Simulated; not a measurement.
Mn20+, configuration [He] 2s2 3s1 (not the ground configuration).

Method: scalar-relativistic Kohn-Sham, XLYP, spin-polarised, spherical densities, point nucleus; open shells are filled with parallel spins first; computed with a radial shooting solver on a logarithmic mesh with Libxc functionals.

Energy parts (eV):
part                      energy
total                 -21120.573
kinetic                21447.177
electron-nucleus      -43811.369
Hartree                 1830.578
exchange-correlation    -586.960

Orbitals (lengths in bohr, moments of r in powers of bohr):
orbital,occ.,eigenvalue (eV),<r^4>,<r^2>
1s up,1,-7671.498,0.00006148,0.004911
1s down,1,-7670.071,0.00006146,0.004911
2s up,1,-1699.934,0.009373,0.07509
2s down,1,-1697.544,0.009342,0.07504
2p up,0,-1635.125,0.006146,0.05683
2p down,0,-1632.656,0.006130,0.05681
3s up,1,-709.4498,0.2305,0.4001
3s down,0,-700.1116,0.2332,0.4012
4s up,0,-382.9702,2.341,1.311

The highest occupied level is 3s up at -709.45 eV. The configuration is held as typed, so some empty levels lie below it. Spin moment in Bohr magnetons: 1.

Run time: the run behind this needed 0.09 s on one thread (processor not recorded).
